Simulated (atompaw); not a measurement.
Plane-wave convergence, PAW (atompaw) potential for gold (Au)

```json
{
  "Element": "Au (Z = 79)",
  "Generator": "atompaw 4.2.0.5",
  "Type": "PAW",
  "Functional": "LDA (PW92)",
  "Relativity": "scalar-relativistic",
  "Frozen core": "[Kr] 4d10 4f14",
  "Valence charge": "19",
  "Reference configuration": "5s2 5p6 5d10 6s0.5 6p0 (charge +0.5)",
  "Partial waves": "5s (bound): rc 1.10 bohr; 6s (bound): rc 2.40 bohr; 5p (bound): rc 1.70 bohr; 6p (bound, empty): rc 2.40 bohr; 5d (bound): rc 2.40 bohr; 5d channel at 0.05 Ry: rc 2.40 bohr",
  "Local potential": "bessel scheme, radius 1.80 bohr",
  "Core correction": "smooth core density matched at 2.20 bohr",
  "Augmentation charge": "sinc compensation charge, radius 2.15 bohr; PAW radius 2.40 bohr; waves and projectors: custom rrkj vanderbiltortho"
}
```

The pseudo-atom Hamiltonian at the reference potential is diagonalised in spherical Bessel functions j_l(qr) that vanish at 20 bohr, with q² up to the cutoff. All-electron valence levels (Ry): 5s -8.2988, 6s -0.7156, 5p -4.7198, 6p -0.2743, 5d -0.8254.

How do the lowest levels (Ry) of each channel move with the cutoff, and are there ghosts?

```tsv
cutoff (Ry)	s #1	s #2	p #1	p #2	p #3	d #1	d #2	f #1	f #2	Σ f·Δε (mRy)
8	-6.1134	-0.7154	-0.8198	-0.2704	-0.0359	-0.7339	-0.0206	0.0382	0.1527	28686.4
12	-7.7502	-0.7156	-3.7935	-0.2742	-0.0364	-0.8111	-0.0220	0.0382	0.1527	6798.8
15	-8.0347	-0.7156	-4.4599	-0.2742	-0.0364	-0.8211	-0.0224	0.0382	0.1527	2131.2
21	-8.2603	-0.7156	-4.6852	-0.2743	-0.0364	-0.8251	-0.0231	0.0382	0.1527	288.9
30	-8.2917	-0.7156	-4.7187	-0.2743	-0.0364	-0.8254	-0.0233	0.0382	0.1527	22.2
40	-8.2964	-0.7156	-4.7191	-0.2743	-0.0364	-0.8254	-0.0233	0.0382	0.1527	9.7
45	-8.2970	-0.7156	-4.7195	-0.2743	-0.0364	-0.8254	-0.0233	0.0382	0.1527	5.5
55	-8.2981	-0.7157	-4.7197	-0.2743	-0.0364	-0.8254	-0.0233	0.0382	0.1527	2.3
70	-8.2985	-0.7157	-4.7198	-0.2743	-0.0364	-0.8255	-0.0233	0.0382	0.1527	1.1
80	-8.2985	-0.7157	-4.7198	-0.2743	-0.0364	-0.8255	-0.0233	0.0382	0.1527	1.0
100	-8.2986	-0.7157	-4.7198	-0.2743	-0.0364	-0.8255	-0.0233	0.0382	0.1527	0.6
400	-8.2989	-0.7157	-4.7198	-0.2743	-0.0364	-0.8255	-0.0233	0.0382	0.1527	0.0
```

Result: no extra level below or beside the all-electron valence levels (s, p, d, f tested); 10 mRy is reached at 40 Ry and 1 mRy at 80 Ry.

Cost: the atompaw run behind this needed 8.9 s of wall time on one thread (processor not recorded).
